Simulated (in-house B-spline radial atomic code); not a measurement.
Whole-atom quantities along the 85-electron series, configuration 1s2 2s2 2p6 3s2 3p6 3d10 4s2 4p6 4d10 4f14 5s2 5p6 5d10 5f5/2(5) 6s2. Breit and QED terms are first order and not part of the total energy; the density at the nucleus is averaged over the nuclear charge. Computed with a B-spline radial code for spherical atoms: Dirac-Hartree-Fock, jj configuration that fills j = l - 1/2 first, finite nuclei.

For ions that NIST doesn't list, the configuration is carried over from the isoelectronic series.

| ion | Z | E/Z² (Eh) | Σ<r²> (bohr²) | n(0)/Z³ (bohr⁻³) | Lamb diamagnetic shielding (ppm) | repulsion over attraction | Breit energy (eV) | self-energy (eV) | vacuum polarisation (eV) |
| --- | --- | --- | --- | --- | --- | --- | --- | --- | --- |
| Fm15+ | 100 | -3.4799 | 19.675 | 10.46 | 16146.6 | 0.125 | 1353.29 | 1339.64 | -361.05 |
| Md16+ | 101 | -3.5013 | 18.724 | 11.042 | 16450.6 | 0.12362 | 1404.83 | 1403.23 | -384.91 |
| No17+ | 102 | ? | ? | ? | ? | ? | ? | ? | ? |
| Lr18+ | 103 | -3.5445 | 17.044 | 12.267 | 17077.5 | 0.12084 | 1512.94 | 1539.7 | -437.44 |
| Rf19+ | 104 | ? | ? | ? | ? | ? | ? | ? | ? |
| Db20+ | 105 | -3.5885 | 15.601 | 13.732 | 17733.9 | 0.11803 | 1628.3 | 1690.28 | -497.91 |
| Sg21+ | 106 | -3.6108 | 14.953 | 14.543 | 18073.9 | 0.11662 | 1688.85 | 1771.61 | -531.44 |

Fill in the row of No17+.

E/Z² (Eh): -3.5228; Σ<r²> (bohr²): 17.85; n(0)/Z³ (bohr⁻³): 11.664; Lamb diamagnetic shielding (ppm): 16761.1; repulsion over attraction: 0.12223; Breit energy (eV): 1458.05; self-energy (eV): 1469.86; vacuum polarisation (eV): -410.42.

Fill in the row of Rf19+.

E/Z² (Eh): -3.5664; Σ<r²> (bohr²): 16.296; n(0)/Z³ (bohr⁻³): 12.974; Lamb diamagnetic shielding (ppm): 17401.9; repulsion over attraction: 0.11944; Breit energy (eV): 1569.68; self-energy (eV): 1613.09; vacuum polarisation (eV): -466.63.

With what power of Z does the column «Breit energy (eV)» change over this range?

A fit of the logarithm of its size against log Z from Z = 100 to 106 has slope 3.80.

Cost: 7 timed runs behind this needed 1.1 to 1.5 s of wall time each (median 1.4 s), on one thread (processor not recorded).
